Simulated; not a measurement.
def2 core potentials replace the inner electrons of Sn.

## football cage [(HSn)11(Sn)O14(OH)6]2+, five-coordinate site, radical (charge 2, multiplicity 2)

Calculation: the program with PBE0-D3(BJ)/def2-SVP // PBE-D3(BJ)/def2-SVP.

```json
{
 "highest_occupied_spin_orbital": "-12.45 eV",
 "total_energy": "-4084.0232 Ha",
 "cost": "roughly 30 core-minutes"
}
```

```xyz
49

Sn     3.3967     0.0000    -0.2381
Sn     1.7363     2.8335     0.2125
Sn    -1.5271     2.8243    -0.2227
Sn    -3.1578     0.0000     0.2187
Sn    -1.5271    -2.8243    -0.2227
Sn     1.7363    -2.8335     0.2125
O      2.6795     1.3374     1.3132
O     -0.0386     2.9024     1.3051
O     -2.3330     1.5744     1.3060
O     -2.3330    -1.5744     1.3060
O     -0.0386    -2.9024     1.3051
O      2.6795    -1.3374     1.3132
Sn     2.0758     0.0000     2.8871
Sn    -0.8791     1.7065     2.8885
Sn    -0.8791    -1.7065     2.8885
O      0.1046     0.0000     2.0722
O      1.0316     1.6047     3.8824
O     -1.7753     0.0000     3.8547
O      1.0316    -1.6047     3.8824
O      2.5353     1.5918    -1.3259
O      0.2450     2.8996    -1.3185
O     -2.4810     1.3257    -1.3130
O     -2.4810    -1.3257    -1.3130
O      0.2450    -2.8996    -1.3185
O      2.5353    -1.5918    -1.3259
Sn     1.0817     1.7089    -2.9087
Sn    -1.8723     0.0000    -2.8959
Sn     1.0817    -1.7089    -2.9087
O      0.1018     0.0000    -2.0898
O     -0.8369     1.6110    -3.8878
O     -0.8369    -1.6110    -3.8878
O      1.9759     0.0000    -3.8748
H      2.5784     4.3148     0.3504
H     -2.3778     4.2996    -0.3650
H     -4.8605     0.0000     0.3607
H     -2.3778    -4.2996    -0.3650
H      2.5784    -4.3148     0.3504
H      3.4997     0.0000     3.8458
H     -1.5896     2.9399     3.8472
H     -1.5896    -2.9399     3.8472
H      1.3999     2.2418     4.5244
H     -2.4087     0.0000     4.5978
H      1.3999    -2.2418     4.5244
H      1.7805     2.9406    -3.8794
H     -3.2985     0.0000    -3.8505
H      1.7805    -2.9406    -3.8794
H     -1.2012     2.2357    -4.5441
H     -1.2012    -2.2357    -4.5441
H      2.6104     0.0000    -4.6170
```
Charge +2, spin multiplicity 2.
